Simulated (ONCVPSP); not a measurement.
Pseudopotential generation for Sb: ONCV, LDA (Perdew-Wang 92), fully relativistic.

```
Element                 : antimony
Generator               : ONCVPSP 4.0.1
Type                    : optimised norm-conserving Vanderbilt (ONCV)
Functional              : LDA (Perdew-Wang 92)
Relativity              : fully relativistic
Frozen core             : [Kr] 4d10
Valence charge          : 5
Reference configuration : 5s2 5p3
Partial waves           : 5s: rc 1.40 bohr, ncon 4, nbas 7, qcut 5.8 1/bohr, 2 projectors, debl 1.9 Ha; 5p: rc 1.40 bohr, ncon 4, nbas 8, qcut 5.5 1/bohr, local; d scattering state at 0.03 Ha: rc 1.60 bohr, ncon 3, nbas 7, qcut 5.6 1/bohr, 2 projectors, debl 2.7 Ha
Local potential         : the p channel
Core correction         : Teter function, fcfact 3.75, rcfact 1.4
```

Open shells are filled in proportion to 2j + 1.

(1) Is a potential produced?

## Answers

(1) No. ONCVPSP 4.0.1 stopped with "optimize: ERROR ps0norm > uunorm, code will stop": the continuity conditions at rc already need more norm inside rc than the all-electron wave has, so norm conservation cannot be met. It happened in the s channel.

Timing: the ONCVPSP run behind this lasted 0.49 s of wall time on one thread (processor not recorded).
